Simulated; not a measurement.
Reactions of C$_{2}$H$_{7}$FOSi, SMILES `COC[SiH2]F`.

Gas-phase electronic energies from the program, PBE0-D4/def2-TZVP geometries. CCSD(T)/CBS is the MP2 limit (def2-TZVPP, def2-QZVPP) plus CCSD(T) − MP2 in def2-TZVPP, frozen cores. This one scheme is used for every species. DFT in def2-TZVPP. def2 core potentials past Kr. For Se, Sn outer-core shells are correlated without core-valence functions, which leaves a few kJ/mol of doubt a bond. Scalar relativity is left out up to krypton. One conformer a species, not always the lowest.

```csv
reaction,CCSD(T)/CBS(def2) (kcal/mol)
`COC[SiH2]F` + `CCC(C)S` → `CCC(C)(C)S` + `OC[SiH2]F`,?
`COC[SiH2]F` + `[OH][SnH3]` → `C[O][SnH3]` + `OC[SiH2]F`,2.8
`COC[SiH2]F` + `CN[SiH](O)O` → `CN([SiH2]F)[SiH](O)O` + dimethyl ether,-22.8
`COC[SiH2]F` + `NC[SiH3]` → `F[SiH2]NC[SiH3]` + dimethyl ether,?
`COC[SiH2]F` + `N=C=N` → `COCN=C=N` + `F[SiH3]`,6.0
`COC[SiH2]F` + `[CH3][AlH2]` → `CO[CH2][AlH][CH3]` + `F[SiH3]`,0.4
`COC[SiH2]F` + `B[SeH]` → `B[Se][SiH2]F` + dimethyl ether,?
`COC[SiH2]F` + NH₃ → `NC[SiH2]F` + CH₃OH,-2.2
`COC[SiH2]F` + `C#CNC` → `C#CN(C)[SiH2]F` + dimethyl ether,-22.3
`COC[SiH2]F` + `NCF` → `FCN[SiH2]F` + dimethyl ether,-20.1
```

Problem. Fill in the missing values. (Estimate.)

Solution. The calculation gave: `COC[SiH2]F` + `CCC(C)S` → `CCC(C)(C)S` + `OC[SiH2]F`: -13.1 kcal/mol; `COC[SiH2]F` + `NC[SiH3]` → `F[SiH2]NC[SiH3]` + dimethyl ether: -21.4 kcal/mol; `COC[SiH2]F` + `B[SeH]` → `B[Se][SiH2]F` + dimethyl ether: -19.1 kcal/mol.

Largest T1 diagnostic: 0.017, for `N=C=N`.

Wall times of runs on species here (4 to 18 atoms): PBE0-D4/def2-TZVPP single point (25 runs), 0.46 to 15 s each on 2 to 4 threads, plus one NVIDIA H100 GPU for 2 of the runs; CCSD(T)/def2-QZVPP single point (7 runs), 10 s to 6.2 min each on 2 to 4 threads. They ran on various AMD EPYC, Arm Neoverse and Intel Xeon processors (where recorded). Some hosts and some GPUs were shared, and the program was a development build.
